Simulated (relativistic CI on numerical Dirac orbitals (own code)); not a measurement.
## Slater and spin-orbit integrals, Mc⁸⁹⁺

Method of calculation: Dirac-Coulomb-Breit CI, orbitals from a KLI potential per configuration, model QED, unscaled Slater integrals (own radial code, finite nucleus).

Slater integrals F^k, G^k are unscaled and averaged over j, outside the closed core [Ne]; ζ comes from projecting the Hamiltonian with its Breit term on Σ l·s of the shell.

- 3s2 3p6 3d8: F^2(3d,3d) = 1.0149e+06, F^4(3d,3d) = 654550, ζ(3d) = 1.7556e+06 cm⁻¹; <r>(3d) = 0.1001, <r^2>(3d) = 0.01163 (bohr units).
- 3s2 3p5 3d9: ζ(3p) = 1.7431e+07, F^2(3p,3d) = 899060, G^1(3p,3d) = 970890, G^3(3p,3d) = 638710, ζ(3d) = 1.7491e+06 cm⁻¹; <r>(3p) = 0.1063, <r^2>(3p) = 0.01336, <r>(3d) = 0.1001, <r^2>(3d) = 0.01164 (bohr units).
- 3s2 3p4 3d10: F^2(3p,3p) = 872440, ζ(3p) = 1.7435e+07 cm⁻¹; <r>(3p) = 0.1063, <r^2>(3p) = 0.01337 (bohr units).

Q: Give the Racah parameters of the d shell in 3s2 3p6 3d8.

A: B = F²/49 − 5F⁴/441 = 13292 cm⁻¹ and C = 35F⁴/441 = 51948 cm⁻¹.

Averages of the first 10 configurations, taken without configuration mixing, which lowers the lowest level and can move excited configurations by several eV; other configurations of the list can lie among them:

| Configuration | Parity | States | Average energy above the lowest level (eV) |
| --- | --- | --- | --- |
| 3s2 3p6 3d8 | even | 45 | 447.8 |
| 3s2 3p5 3d9 | odd | 60 | 2532.7 |
| 3s2 3p4 3d10 | even | 15 | 4632.2 |
| 3s 3p6 3d9 | even | 20 | 5168.3 |
| 3p6 3d10 | even | 1 | 9909.9 |
| 3s2 3p6 3d7 4s | even | 240 | 4928.3 |
| 3s 3p5 3d10 | odd | 12 | 7250.2 |
| 3s2 3p6 3d7 4p | odd | 720 | 5930.4 |
| 3s2 3p6 3d7 4d | even | 1200 | 6732.0 |
| 3s2 3p4 3d9 4s | even | 300 | 9086.1 |

Timing: the run behind this took 0.7 s (wall time) on one thread (processor not recorded).
